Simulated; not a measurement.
The structure below was handed to an optimiser as a first guess. B2(CH3)4, start arrangement: two intended bridges, planar ring.

```xyz
18

B      0.0000     0.0000    -1.2000
B      0.0000     0.0000     1.2000
C      0.0000     0.0000    -2.8000
H      1.0275     0.0000    -3.1638
H     -0.5137    -0.8898    -3.1638
H     -0.5137     0.8898    -3.1638
C      0.0000     0.0000     2.8000
H     -1.0275     0.0000     3.1638
H      0.5137    -0.8898     3.1638
H      0.5137     0.8898     3.1638
C      1.2434     0.0000     0.0000
H      1.6072     0.0000     1.0275
H      1.6072    -0.8898    -0.5137
H      1.6072     0.8898    -0.5137
C     -1.2434     0.0000     0.0000
H     -1.6072     0.0000    -1.0275
H     -1.6072    -0.8898     0.5137
H     -1.6072     0.8898     0.5137
```
Charge 0, spin multiplicity 1.

The numbers are results of PBE-D3(BJ)/def2-TZVP, restricted as run, not measurements.

After 10 energy evaluations the energy has fallen by 501.7 kJ/mol and the atoms rearrange to a network whose B2C4 skeleton is still planar, 19 bonds (2 B with 4 neighbours, 2 C with 4 neighbours, 2 C with 5 neighbours). Against the start: Newly counted as bonds: B1–B2 (2.40 → 1.53 Å). The end point (C2h): saddle of order 3, 478i, 92i, 81i cm⁻¹. The lowest imaginary mode moves mainly H13, H14, H18, H17, B1. The symmetry of the start probably held the run here.
Displaced along the imaginary mode, the structure relaxes by a further 286.6 kJ/mol and now the atoms rearrange to a network that is three-dimensional, 17 bonds (2 B with 3 neighbours, 4 C with 4 neighbours), SMILES CB(C)B(C)C. No longer counted as bonds: B1–C15 (1.76 → 2.83 Å), B2–C11 (1.76 → 2.83 Å). The end point (D2): minimum.

Final geometry:
Bonds (Å): B1–B2 1.670, B1–C3 1.579, B1–C11 1.579, B2–C7 1.579, B2–C15 1.579, C3–H4 1.109, C3–H5 1.100, C3–H6 1.102, C7–H8 1.109, C7–H9 1.100, C7–H10 1.102, C11–H12 1.100, C11–H13 1.102, C11–H14 1.109, C15–H16 1.100, C15–H17 1.102, C15–H18 1.109; angles (°): B2–B1–C3 121.0, B2–B1–C11 121.0, C3–B1–C11 117.9, B1–B2–C7 121.0, B1–B2–C15 121.0, C7–B2–C15 117.9, B1–C3–H4 104.9, B1–C3–H5 115.9, B1–C3–H6 114.0, H4–C3–H5 105.8, H4–C3–H6 105.9, H5–C3–H6 109.4, B2–C7–H8 104.9, B2–C7–H9 115.9, B2–C7–H10 114.0, H8–C7–H9 105.8, H8–C7–H10 105.9, H9–C7–H10 109.4, B1–C11–H12 115.9, B1–C11–H13 114.0, B1–C11–H14 104.9, H12–C11–H13 109.4, H12–C11–H14 105.8, H13–C11–H14 105.9, B2–C15–H16 115.9, B2–C15–H17 114.0, B2–C15–H18 104.9, H16–C15–H17 109.4, H16–C15–H18 105.8, H17–C15–H18 105.9.

Bonds are judged by distance (1.2 times the sum of covalent radii, 1.32 for bridging hydrogen, 1.5 where pieces are held stiffly; atoms across a flat four-ring of two O, N, S or halogen bridges, and doubly bridged s-block atoms, are not joined).
